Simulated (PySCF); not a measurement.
# Ionisation energy along the 15-electron series

Calculated with PySCF 2.14 and a two-component X2C-1e Hamiltonian (Gaussian nucleus, no Breit or QED terms), each ion in its own even-tempered basis scaled to its charge; GMP2 freezes 1s2 and drops the highest virtual spinors. Values in eV. NIST values: (m) measured, (s) semi-empirical, (t) theoretical.

| ion | configuration | GHF (spin-free) | GMP2 (spin-free) | GHF (screened spin-orbit) | GMP2 (screened spin-orbit) | NIST |
| --- | --- | --- | --- | --- | --- | --- |
| Ac(74+) | [Ne] 3s2 3p3 | 9716.0 | 9716.8 | 9449.2 | 9450.1 | 9440 ± 90 (t) |
| Th(75+) | [Ne] 3s2 3p3 | 9979.8 | 9980.4 | 9699.8 | 9700.6 | 9690 ± 100 (t) |
| Pa(76+) | [Ne] 3s2 3p3 | 10247.6 | 10248.3 | 9954.0 | 9954.8 | 9950 ± 110 (t) |

Between Z = 89 and Z = 91 the GMP2 (screened spin-orbit) value grows as Z to the power 2.34.
